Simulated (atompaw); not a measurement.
**titanium (Ti): PAW (atompaw) pseudisation with LDA (PW92), scalar-relativistic reference atom.**

atompaw 4.2.0.5 was run on this input:

```
Ti 22
LDA-PW scalarrelativistic loggrid 1500 logderivrange -2 5 176
4 4 3 0 0 0
4 1 0
3 2 2
0 0 0
c
c
c
v
c
c
v
v
2
3.00 2.30 2.85 1.70
y
2.1
n
y
1.3
n
y
1.75
n
modrrkj vanderbiltortho gaussian
bessel
3.00
3.00
3.00
3.00
3.00
2.70
PWSCFOUT
UPFDX 0.0125d0 UPFXMIN -7.d0 UPFZMESH 22.d0
END
```

Command:

```bash
atompaw < Ti.input > Ti.log
```

Output (summary file):

```
Completed calculations for Ti (AE)

 Exchange-correlation type: LDA, Perdew-Wang correlation

 Radial integration grid is logarithmic
 r0 =   3.7230371E-04 h =   8.1906817E-03   n =      1500 rmax =   8.0000000E+01

 Scalar relativistic calculation

 AEatom converged in  33 iterations
   nz     =  22.00
   delta  =       2.470139058980E-17

 All Electron Orbital energies:
  n  l      occupancy      energy
  1  0      2.0000000E+00 -3.5691377E+02
  2  0      2.0000000E+00 -3.9355911E+01
  3  0      2.0000000E+00 -4.5765700E+00
  4  0      2.0000000E+00 -3.3764006E-01
  2  1      6.0000000E+00 -3.2631242E+01
  3  1      6.0000000E+00 -2.8510215E+00
  4  1      0.0000000E+00 -1.1285562E-01
  3  2      2.0000000E+00 -3.2810977E-01

 Total energy
   Total                    :    -1703.44924618300138

 ---
 Completed calculations for Ti (SC)

 Exchange-correlation type: LDA, Perdew-Wang correlation

 Radial integration grid is logarithmic
 r0 =   3.7230371E-04 h =   8.1906817E-03   n =      1500 rmax =   8.0000000E+01

 Scalar relativistic calculation

 SCatom converged in   1 iterations
   nz     =  22.00
   delta  =       3.136811910073E-18

 Valence Electron Orbital energies:
  n  l      occupancy      energy
   4  0      2.0000000E+00 -3.3764006E-01
   4  1      0.0000000E+00 -1.1285562E-01
   3  2      2.0000000E+00 -3.2810977E-01

 Total energy
   Total                    :    -1703.44924618298182
   Valence                  :      -83.32927255377376

 PAW parameters:
       lmax =            2
         rc =    3.0211434265626753
        irc =         1100
   rc_shape =    2.3055162834741187
    rc_vloc =    2.8527782208069796
    rc_core =    1.7026608732139350
   Vloc: truncated form - Vps(r)=A.sin(qr)/r for r<rc
   Projector type: modified RKKJ projectors + Vanderbilt ortho.
   Gaussian compensation charge shape with gausstol =   1.0000E-04

 Number of basis functions     6
 No.   n  nodes  l      Energy         Cp coeff         Occ
  1    4    3    0   -0.3376401E+00 -0.4733462E+02  0.2000000E+01
  2  999    4    0    0.2100000E+01 -0.5378715E+00  0.0000000E+00
  3    4    2    1   -0.1128556E+00 -0.1851633E+02  0.0000000E+00
  4  999    3    1    0.1300000E+01  0.4750506E-01  0.0000000E+00
  5    3    0    2   -0.3281098E+00  0.2377450E+01  0.2000000E+01
  6  999    1    2    0.1750000E+01  0.4642337E+00  0.0000000E+00

 Eigenvalues of overlap operator (in the basis of projectors):
    1        1.56284020E-02
    2        1.78469460E-02
    3        2.13752495E+00
    4        6.10633422E+00
    5        8.27162474E+00
    6        4.24307768E+01

 Orbital leakage outside PAW augmentation regions
   orb  is_core?  %out_of_sphere
   1 0    T          -0.00
   2 0    T           0.00
   3 0    T           0.03
   4 0    F          59.32
   2 1    T           0.00
   3 1    T           0.17
   4 1    F          82.84
   3 2    F           8.56

 Summary of PAW energies
   Total valence energy     :    -83.32926173625341
   Smooth energy            :      8.24198962311694
   One center               :    -91.57125135937035
   Smooth kinetic           :      1.59524811206922
   Vloc energy              :      1.00889213268038
   Smooth exch-corr         :     -6.07454769738117
   One-center xc            :    -74.00066036351566
```

The run took about 6.4 s on one core of a shared server CPU.
